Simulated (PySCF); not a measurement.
A mixed set of molecules.

All values: CAM-B3LYP/def2-SVPD (PySCF) at PBE0-D3(BJ)/def2-SVP geometries, gas phase, one conformer each. Core orbitals are frozen in the response; Δα² is half the sum of the squared differences of the principal polarisabilities. Atoms past krypton carry effective core potentials.

Question: Rank by HOMO–LUMO gap, highest first.
A. `CC(=O)NC1[SiH2]C[SiH2]1`
B. `C[C@H](F)CF`
C. `O[SiH]([SiH3])[SiH3]`
D. `CN(C)[SiH2]C=O`
E. `[H][Pd]([H])(<-[S](C)C)<-[S](C)C`
F. `C[CH2][In]([CH2]C)[N](C)C`

Answer: B (12.11 eV), A (9.34 eV), C (9.11 eV), E (7.74 eV), D (7.53 eV), F (7.03 eV).

Question: Rank by mean static polarisability, lowest first.
A. `O[SiH]([SiH3])[SiH3]`
B. `C[CH2][In]([N](C)C)[CH2]C`
C. `CC(=O)NC1[SiH2]C[SiH2]1`
D. `O=C(Cl)C(F)(F)F`
E. `CN(C)[SiH2]C=O`
F. `[H][Pd]([H])(<-[S](C)C)<-[S](C)C`

Answer: D (6.56 Å³), E (11.26 Å³), A (13.98 Å³), C (16.32 Å³), B (18.38 Å³), F (19.87 Å³).

Question: Rank by dipole moment, lowest first.
A. cis-PdH2(SMe2)2 (`[H][Pd]([H])(<-[S](C)C)<-[S](C)C`)
B. `[OH:1][SiH:2]([SiH3:3])[SiH3:4]` with H–O1–Si2–Si3 -178°
C. `[CH3:1][C@H:2]([F:3])[CH2:4][F:5]` with C1–C2–C4–F5 -173°
D. trifluoroacetyl chloride (`O=C(Cl)C(F)(F)F`)
E. `[CH3:1][C:2](=[O:3])[NH:4][CH:5]1[SiH2:6][CH2:7][SiH2:8]1` with C1–C2–N4–C5 -179°, C2–N4–C5–Si6 19°, N4–C5–Si6–C7 155°, C5–Si6–C7–Si8 -24°, Si6–C7–Si8–C5 25°, N4–C5–Si8–C7 -147°

Answer: D (0.93 D), B (1.19 D), C (3.09 D), E (3.53 D), A (4.51 D).

All values together:

| SMILES | formula | μ (D) | HOMO (eV) | LUMO (eV) | α (Å³) | Δα (Å³) | electrons | α per electron (Å³) | ΔSCF removal energy (eV) |
| --- | --- | --- | --- | --- | --- | --- | --- | --- | --- |
| O[SiH]([SiH3])[SiH3] | H8OSi3 | 1.19 | -8.93 | 0.18 | 13.98 | 4.14 | 58 | 0.241 | 9.63 |
| O=C(Cl)C(F)(F)F | C2ClF3O | 0.93 | -11.14 | -1.27 | 6.56 | 2.45 | 64 | 0.102 | 12.20 |
| [H][Pd]([H])(<-[S](C)C)<-[S](C)C | C4H14PdS2 | 4.51 | -7.01 | 0.73 | 19.87 | 6.34 | 116 | 0.171 | – |
| CN(C)[SiH2]C=O | C3H9NOSi | 3.39 | -7.96 | -0.43 | 11.26 | 2.89 | 56 | 0.201 | – |
| C[C@H](F)CF | C3H6F2 | 3.09 | -10.88 | 1.23 | 6.02 | 0.75 | 42 | 0.143 | 11.95 |
| C[CH2][In]([CH2]C)[N](C)C | C6H16InN | 1.08 | -6.91 | 0.12 | 18.38 | 6.18 | 108 | 0.170 | – |
| CC(=O)NC1[SiH2]C[SiH2]1 | C4H11NOSi2 | 3.53 | -8.58 | 0.76 | 16.32 | 5.35 | 78 | 0.209 | 9.18 |

Conformers: `[OH:1][SiH:2]([SiH3:3])[SiH3:4]` with H–O1–Si2–Si3 -178°; `[CH3:1][N:2]([CH3:3])[SiH2:4][CH:5]=[O:6]` with C1–N2–Si4–C5 -57°, N2–Si4–C5–O6 148°; `[CH3:1][C@H:2]([F:3])[CH2:4][F:5]` with C1–C2–C4–F5 -173°; `C[CH2][In]([CH2]C)[N](C)C`; `[CH3:1][C:2](=[O:3])[NH:4][CH:5]1[SiH2:6][CH2:7][SiH2:8]1` with C1–C2–N4–C5 -179°, C2–N4–C5–Si6 19°, N4–C5–Si6–C7 155°, C5–Si6–C7–Si8 -24°, Si6–C7–Si8–C5 25°, N4–C5–Si8–C7 -147°.

A dash marks a removal energy that wasn't run or isn't settled.

Question: How closely does the mean polarisability follow the number of electrons in this set?

Answer: The correlation coefficient is 0.86; α per electron runs from 0.102 to 0.241 Å³.

Timing: 7 timed runs behind this (TDDFT CAM-B3LYP/def2-SVPD; inputs of 7 to 24 atoms) needed 58 s to 13 min of wall time each (median 89 s), on one thread of various Arm Neoverse and Intel Xeon processors (where recorded). Some hosts were shared with other jobs, which can slow a run.
